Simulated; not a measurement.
The gradient vanishes at this geometry of TiH3(CH3) (point group C3v).

```xyz
8

Ti    -0.9383    -0.0020     0.1259
C      1.0706     0.0023    -0.1435
H      1.5231     0.7087     0.5737
H      1.4541    -1.0174     0.0328
H      1.2891     0.3178    -1.1783
H     -1.3082     1.1013     1.3921
H     -1.6747     0.4892    -1.3486
H     -1.4157    -1.5998     0.5459
```
Charge 0, spin multiplicity 1.

A frequency calculation with PBE-D3(BJ)/def2-TZVP, restricted as run follows. What does it show?

Minimum. Harmonic wavenumbers (cm⁻¹): 127, 268, 268, 463, 463, 488 (the lowest ones). The finite-difference Hessian keeps the D3 coordination weights fixed.
